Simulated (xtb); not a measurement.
BBr$_{2}$, charge +1, singlet, geometry from GFN2-xTB (a state made from the parent by changing its charge), atoms displaced at random by about 0.02 Å a coordinate. Base run: GFN2-xTB in xtb 6.7.1.

Input for xtb:
```
$ xtb mol.xyz --gfn 2 --chrg 1 --opt --json

# file mol.xyz
3

Br     0.01487684     0.00428430    -1.77360799
B     -0.02219785     0.03549681    -0.00080980
Br    -0.00854722     0.01515180     1.76539999
```

Variants of this job, named by their change:

```json
[
 {"change": "base", "ΔE vs base (mEh)": "0.000", "optimiser steps": "5"},
 {"change": "opt level = loose", "ΔE vs base (mEh)": "0.002", "optimiser steps": "4"},
 {"change": "opt level = crude", "ΔE vs base (mEh)": "0.008", "optimiser steps": "3"},
 {"change": "opt level = extreme", "ΔE vs base (mEh)": "0.000", "optimiser steps": "7"},
 {"change": "engine = inertial", "ΔE vs base (mEh)": "0.010", "optimiser steps": "-"},
 {"change": "alpb = acetonitrile", "ΔE vs base (mEh)": "(withheld)", "optimiser steps": "5"},
 {"change": "opt level = tight", "ΔE vs base (mEh)": "0.000", "optimiser steps": "6"},
 {"change": "opt level = sloppy", "ΔE vs base (mEh)": "0.008", "optimiser steps": "3"},
 {"change": "opt level = lax", "ΔE vs base (mEh)": "0.002", "optimiser steps": "4"},
 {"change": "opt level = vtight", "ΔE vs base (mEh)": "0.000", "optimiser steps": "6"}
]
```

Task: Complete the blanks.

Result: 
- alpb = acetonitrile, ΔE vs base (mEh): -81.356
